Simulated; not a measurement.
C$_{5}$H$_{5}$, charge +1, singlet, geometry from GFN2-xTB (a state made from the parent by changing its charge); the program with CCSD/STO-3G.

Starting point, a job that works:

Input for the program:
Input:
```yaml
crystal:
  periodic: [false, false, false]
  atoms:
    - {symbol: C, position_ang: [0.50074537, 0.81819175, -0.32988210]}
    - {symbol: C, position_ang: [-0.70586189, 1.17009358, -0.08873302]}
    - {symbol: C, position_ang: [-1.00965129, -0.27913191, 0.33848979]}
    - {symbol: C, position_ang: [0.26297918, -1.10749204, 0.19311027]}
    - {symbol: C, position_ang: [1.27133515, -0.33588026, -0.26240290]}
    - {symbol: H, position_ang: [-1.35970528, 2.01262902, -0.11341136]}
    - {symbol: H, position_ang: [-1.34874892, -0.27046700, 1.37881688]}
    - {symbol: H, position_ang: [-1.80242205, -0.67186881, -0.30541626]}
    - {symbol: H, position_ang: [0.29282264, -2.15544713, 0.43482971]}
    - {symbol: H, position_ang: [2.30077447, -0.50953277, -0.49831117]}
basis:
  gaussian:
    orbitals: STO-3G
total_charge: 1
magnetization: {spin_polarized: false}
correlation: {method: ccsd}
```

It converges to -189.88914 Eh.

Edit:
```diff
 total_charge: 1
-magnetization: {spin_polarized: false}
+magnetization: {spin_polarized: true, initial_magnetization: 1}
 correlation: {method: ccsd}
```

Problem. Predict the outcome of the edited job.

Solution. initial_magnetization was given the multiplicity, not the unpaired electrons. The program stops before any SCF cycle: `Error: a molecule whose nuclei and cores have a total charge of 35 cannot have a net charge of 1 together with 1 unpaired electrons`.

Edit:
```diff
 crystal:
-  periodic: [false, false, false]
   atoms:
```

Problem. What happens when this is run?

Solution. periodic was left out. The program stops before any SCF cycle: `Error: YAML parse error: error: line 2 column 3: crystal: missing field 'lattice' (a structure is typed as 'lattice' and 'atoms', a molecule's as 'atoms' in Å alone, or read from a run's directory, 'checkpoint')`.

Edit:
Input:
```diff
   atoms:
-    - {symbol: C, position_ang: [0.50074537, 0.81819175, -0.32988210]}
-    - {symbol: C, position_ang: [-0.70586189, 1.17009358, -0.08873302]}
-    - {symbol: C, position_ang: [-1.00965129, -0.27913191, 0.33848979]}
-    - {symbol: C, position_ang: [0.26297918, -1.10749204, 0.19311027]}
-    - {symbol: C, position_ang: [1.27133515, -0.33588026, -0.26240290]}
-    - {symbol: H, position_ang: [-1.35970528, 2.01262902, -0.11341136]}
-    - {symbol: H, position_ang: [-1.34874892, -0.27046700, 1.37881688]}
-    - {symbol: H, position_ang: [-1.80242205, -0.67186881, -0.30541626]}
-    - {symbol: H, position_ang: [0.29282264, -2.15544713, 0.43482971]}
-    - {symbol: H, position_ang: [2.30077447, -0.50953277, -0.49831117]}
+    - {symbol: C, position_ang: [0.94627161, 1.54615832, -0.62338682]}
+    - {symbol: C, position_ang: [-1.33388565, 2.21115641, -0.16768111]}
+    - {symbol: C, position_ang: [-1.90796442, -0.52748286, 0.63965300]}
+    - {symbol: C, position_ang: [0.49695863, -2.09285664, 0.36492552]}
+    - {symbol: C, position_ang: [2.40247525, -0.63472170, -0.49586962]}
+    - {symbol: H, position_ang: [-2.56947059, 3.80331764, -0.21431641]}
+    - {symbol: H, position_ang: [-2.54876607, -0.51110856, 2.60558628]}
+    - {symbol: H, position_ang: [-3.40608404, -1.26964804, -0.57715309]}
+    - {symbol: H, position_ang: [0.55335459, -4.07320475, 0.82170906]}
+    - {symbol: H, position_ang: [4.34783362, -0.96287739, -0.94167164]}
 basis:
```

Problem. What happens when this is run?

Solution. Coordinates in bohr were typed under position_ang. The run stops with an error: `Error: not converged in 300 cycles: update norm 3.416e-5, energy change 5.746e-5 eV, smallest ratio of the change in the update to the step in singles and doubles: 1.5e-2`.

Edit:
```diff
 crystal:
-  periodic: [false, false, false]
+  periodic: [true, true, true]
   atoms:
```

Problem. Predict the outcome of the edited job.

Solution. periodic was left true beside a Gaussian basis. The program stops before any SCF cycle: `Error: YAML parse error: error: line 2 column 3: crystal: missing field 'lattice' (a structure is typed as 'lattice' and 'atoms', a molecule's as 'atoms' in Å alone, or read from a run's directory, 'checkpoint')`.
